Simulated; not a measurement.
Harmonic frequencies (cm⁻¹) at PBE0-D4/def2-TZVP from the program: 89, 152, 199, 398, 468, 563, 622, 806, 828, 856, 1040, 1110, 1306, 1426, 1456, 1970, 1982, 2603, 3006, 3078, 3134.

Which molecule is it?
A. `C[BH][SbH2]`
B. `O[CH2][GeH3]`
C. `N=C(F)O[AsH2]`
D. `O[AsH]CS`

A.

Wall times of runs on species here: PBE0-D4/def2-TZVP vibrational analysis (4 runs), 52 s to 2.4 min each. They ran on 2 to 4 threads of various AMD EPYC and Arm Neoverse processors (where recorded). Some shared hosts; development build.
